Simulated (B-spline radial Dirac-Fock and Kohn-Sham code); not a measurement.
Scattering functions of Th⁸⁹⁺

System: the Th⁸⁹⁺ ion, configuration 1s1.

The computed values come from a radial atomic solver: configuration-average Dirac-Fock orbitals. f₀ is the Fourier transform of the spherical electron density, S the Waller-Hartree incoherent function, and s = sin θ/λ. The electron scattering factor follows from the Mott-Bethe formula f_e = 0.023934 Å⁻¹·(Z − f₀)/s².

```csv
s (Å⁻¹),f₀,S,f_e (Å)
0,1.000,0.000,–
0.05,1.000,0.000,852.050
0.1,1.000,0.000,213.013
0.15,1.000,0.000,94.672
0.2,1.000,0.000,53.253
0.25,1.000,0.000,34.082
0.3,1.000,0.000,23.668
0.35,1.000,0.000,17.389
0.4,1.000,0.001,13.313
0.45,1.000,0.001,10.519
0.5,0.999,0.001,8.521
0.6,0.999,0.001,5.917
0.7,0.999,0.002,4.347
0.8,0.999,0.003,3.328
0.9,0.998,0.003,2.630
1,0.998,0.004,2.130
1.1,0.998,0.005,1.760
1.2,0.997,0.006,1.479
1.4,0.996,0.008,1.087
1.6,0.995,0.010,0.832
1.8,0.994,0.013,0.657
2,0.992,0.016,0.533
2.5,0.988,0.025,0.341
3,0.982,0.035,0.237
3.5,0.976,0.048,0.174
4,0.969,0.062,0.133
5,0.952,0.094,0.085
6,0.932,0.132,0.059
```

f₀ starts at the number of electrons, 1. The sum of ⟨r²⟩ over the electrons is 0.0002723 bohr². For an ion f_e diverges as s goes to zero, because of the net charge.
